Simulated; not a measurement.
All-electron atom: Os14+ in [Kr] 4d10 4f14 5s2.

All-electron calculation, Dirac Kohn-Sham, PBE, spin-unpolarised, spherical densities, point nucleus. Program: a radial shooting solver on a logarithmic mesh with Libxc functionals.

Energy parts (hartree):
| part | energy |
|---|---|
| total | -17217.1903 |
| kinetic | 19556.3922 |
| electron-nucleus | -42520.7006 |
| Hartree | 6078.5634 |
| exchange-correlation | -331.4454 |

Orbitals (lengths in bohr, moments of r in powers of bohr; r(90%) holds 90 % of the orbital's charge):
orbital	occ.	eigenvalue (hartree)	r(90%)
1s1/2	2	-2721.361	0.0323
2s1/2	2	-481.9613	0.116
2p1/2	2	-461.8410	0.102
2p3/2	4	-405.5369	0.113
3s1/2	2	-119.7322	0.284
3p1/2	2	-110.7444	0.276
3p3/2	4	-98.45463	0.297
3d3/2	4	-83.43474	0.270
3d5/2	6	-80.77031	0.276
4s1/2	2	-32.99738	0.619
4p1/2	2	-29.22107	0.632
4p3/2	4	-26.32448	0.679
4d3/2	4	-20.12538	0.715
4d5/2	6	-19.58473	0.731
5s1/2	2	-12.39999	1.29
4f5/2	6	-11.67677	0.837
4f7/2	8	-11.56663	0.846
5p1/2	0	-11.06848	1.37
5p3/2	0	-10.42007	1.44
5d3/2	0	-8.35311	1.62
5d5/2	0	-8.24103	1.65
6s1/2	0	-6.61703	2.27
5f5/2	0	-5.91890	2.02
5f7/2	0	-5.89613	2.03

The highest occupied level is 4f7/2 at -314.74 eV. The density falls to 0.001 e/bohr^3 at r = 1.90 bohr.

Run on one thread of a shared host, so times are rough (Arm Neoverse N1): 0.22 s of CPU time, 0.23 s wall, 15 iterations on 2476 mesh points.
